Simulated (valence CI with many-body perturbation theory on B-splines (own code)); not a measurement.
# Which ion has this spectrum?

A relativistic CI+MBPT calculation for an atom or ion with 13 electrons gives these levels (× 10³ cm⁻¹):

```
  J  Parity       E     g
1/2     odd    0.00  0.64
1/2    even  1739.5  2.05
3/2     odd  6074.9  1.31
3/2    even  7505.3  1.61
5/2    even  7688.1  1.32
3/2    even  7870.8  0.97
1/2    even  7986.3  1.28
3/2    even  8383.6  0.83
3/2     odd  9526.3  0.77
5/2    even  9599.6  1.19
3/2     odd  9665.7  1.00
5/2     odd  9741.7  1.01
1/2     odd   10010  0.41
3/2     odd   10105  1.26
```

The energies are calculated, and their last digits are not significant.

Which is it?
A. Po71+
B. Bi70+
C. Rn73+
D. Fr74+

C. Rn73+, ground level (3s^2 3p1/2) J=1/2.

Run time: a run of the calculation behind this took 37 s of wall time on one thread of AMD EPYC 9B45 (Zen 5). The host was shared with other jobs.
